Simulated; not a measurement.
Task: The mean radii <r> (bohr) of the occupied orbitals of an atom or ion are listed with their occupations. All-electron calculation, scalar-relativistic Kohn-Sham, PBE, spin-polarised, spherical densities, finite nucleus; Fermi nuclear charge, rms radius of each element as measured or else 0.836 A^(1/3) + 0.57 fm. Program: a radial shooting solver on a logarithmic mesh with Libxc functionals.

orbital  occ.       <r>
1s up       1  0.009982
1s down     1  0.009982
2s down     1   0.04190
2s up       1   0.04190
2p up       3   0.04205
2p down     3   0.04205
3s up       1    0.1093
3s down     1    0.1093
3p up       3    0.1187
3p down     3    0.1187
3d up       5    0.1095
3d down     5    0.1095
4s up       1    0.2332
4s down     1    0.2332
4p up       3    0.2612
4p down     3    0.2612
4d up       5    0.2697
4d down     5    0.2697
4f up       7    0.2564
4f down     7    0.2564
5s up       1    0.4614
5s down     1    0.4614
5p up       3    0.5331
5p down     3    0.5331
5d up       5    0.6026
5d down     5    0.6026
6s up       1    0.9509
6s down     1    0.9510
5f up       7    0.7300
5f down     7    0.7300
6p down     3     1.198
6p up       3     1.198
6d up       5     1.829
6d down     5     1.810
7p up       1     4.435

Name the element and its charge. Open shells, if any, are filled with parallel spins first.

Result: Z = 111, roentgenium, charge 0: Rg in [Rn] 5f14 6d10 7p1. The 1s radius gives Z: for a bare nucleus <r> = (2 gamma + 1)/(2Z) with gamma = sqrt(1 - (Z/c)^2), 0.009788 bohr for Z = 111, and screening makes it slightly larger (0.009982 here). The occupations add up to 111, and the charge is Z minus that.

Time and hardware: the calculation behind this needed 0.4 s of wall time on one thread (processor not recorded).
